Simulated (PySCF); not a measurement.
Compound: C4H9FGe.
Cartesian coordinates in Å at the PBE0-D3(BJ)/def2-SVP level; atoms count from 1:
```xyz
15
C4H9FGe angstrom
F     -1.1630    1.4153    1.2551
C     -0.5255    1.2229    0.0353
C     -0.9374   -0.1235   -0.5358
C     -0.2309   -1.2418    0.2368
C      1.2824   -0.9880    0.2394
Ge     1.4231    0.9762    0.3725
H     -0.7977    2.0603   -0.6264
H     -0.6379   -0.1542   -1.5991
H     -2.0348   -0.2282   -0.5046
H     -0.6100   -1.2334    1.2724
H     -0.4807   -2.2307   -0.1805
H      1.8012   -1.5152    1.0524
H      1.7405   -1.3114   -0.7092
H      2.3144    1.5982   -0.7212
H      1.8335    1.5028    1.7567
```

Computed with PySCF 2.14.0, PBE0-D3(BJ)/def2-SVP geometry optimisation, gas phase.

Take the most abundant isotopes and a rigid rotor. The values belong to one conformer with, in the numbering `[F:1][C@@H:2]1[CH2:3][CH2:4][CH2:5][GeH2:6]1`, F1–C2–C3–C4 -74°, C2–C3–C4–C5 -54°, C3–C4–C5–Ge6 36°, C4–C5–Ge6–C2 -11°.

(1) Give the principal moments of inertia and the rotational constants in MHz.

(2) Classify the top.

(3) Is it planar, by Δ = Ic − Ia − Ib?

(4) Give the other two planar moments, Paa and Pbb, and the rms extents of the mass along the axes.

(5) Where do the levels up to J = 2 lie, in cm⁻¹?

(6) Which lines would a microwave search look for?

## Answers

(1) Ia = 165.85, Ib = 219.17, Ic = 323.12 u·Å²; 505379 MHz·u·Å²/I gives A = 3047, B = 2306, C = 1564 MHz.

(2) An asymmetric top. Ray's parameter κ = (2B − A − C)/(A − C) = 0.000; −1 is the prolate and +1 the oblate limit.

(3) Not planar: Δ = Ic − Ia − Ib = -61.90 u·Å². For a rigid frame Δ = −2 Σ m c², so Σ m c² = 30.95 u·Å² lies off the ab plane: 11.95 from hydrogen and 19.00 from heavier atoms. The atom farthest from that plane is 1.73 Å away.

(4) Paa = Σ m a² = (Ib + Ic − Ia)/2 = 188.21 and Pbb = Σ m b² = (Ia + Ic − Ib)/2 = 134.90 u·Å². With the mass M = 149.99 u, the rms extents √(P/M) along a, b and c are 1.12, 0.95, 0.45 Å.

(5) Above 0(0,0):
J = 1: 1(0,1) 0.1291, 1(1,1) 0.1538, 1(1,0) 0.1786
J = 2: 2(0,2) 0.3758, 2(1,2) 0.3872, 2(1,1) 0.4615, 2(2,1) 0.5357, 2(2,0) 0.5471
Those of J = 1 are B + C, A + C and A + B.

(6) The dipole components are |μa| = 0.35 D, |μb| = 1.26 D, |μc| = 1.10 D. Intensities carry the squares of the components, which stand as 0.08 : 1.00 : 0.76 (a : b : c). Some lines, for components of 0.1 D or more:

| type | branch | J(Ka,Kc) | MHz | lower level (cm⁻¹) |
| --- | --- | --- | --- | --- |
| c | Q | 2(1,2) ← 2(0,2) | 344 | 0.376 |
| a | Q | 2(2,0) ← 2(2,1) | 344 | 0.536 |
| c | Q | 1(1,1) ← 1(0,1) | 741 | 0.129 |
| a | Q | 1(1,0) ← 1(1,1) | 742 | 0.154 |
| b | Q | 1(1,0) ← 1(0,1) | 1483 | 0.129 |
| c | Q | 2(2,1) ← 2(1,1) | 2224 | 0.461 |
| a | Q | 2(1,1) ← 2(1,2) | 2226 | 0.387 |
| b | Q | 2(2,0) ← 2(1,1) | 2568 | 0.461 |
| b | Q | 2(1,1) ← 2(0,2) | 2569 | 0.376 |
| a | R | 1(0,1) ← 0(0,0) | 3870 | 0.000 |
| b | Q | 2(2,1) ← 2(1,2) | 4449 | 0.387 |
| b | R | 1(1,1) ← 0(0,0) | 4611 | 0.000 |
| c | R | 1(1,0) ← 0(0,0) | 5353 | 0.000 |
| b | R | 2(0,2) ← 1(1,1) | 6654 | 0.154 |
| a | R | 2(1,2) ← 1(1,1) | 6998 | 0.154 |
| a | R | 2(0,2) ← 1(0,1) | 7396 | 0.129 |
| b | R | 2(1,2) ← 1(0,1) | 7739 | 0.129 |
| a | R | 2(1,1) ← 1(1,0) | 8482 | 0.179 |
| c | R | 2(1,1) ← 1(0,1) | 9965 | 0.129 |
| b | R | 2(2,1) ← 1(1,0) | 10706 | 0.179 |
| c | R | 2(2,0) ← 1(1,0) | 11050 | 0.179 |
| c | R | 2(2,1) ← 1(1,1) | 11447 | 0.154 |
| b | R | 2(2,0) ← 1(1,1) | 11792 | 0.154 |

No PBE0-D3(BJ)/def2-SVP frequencies stand behind this structure, so it isn't proved a minimum. These are rigid-rotor constants of the computed structure; measured ground-state constants (B0) also hold zero-point vibration.

Time: 80 s wall; peak memory 0.60 GiB. Hardware: one thread of an Arm Neoverse V1, no GPU (shared host). These figures are those of the optimisation.
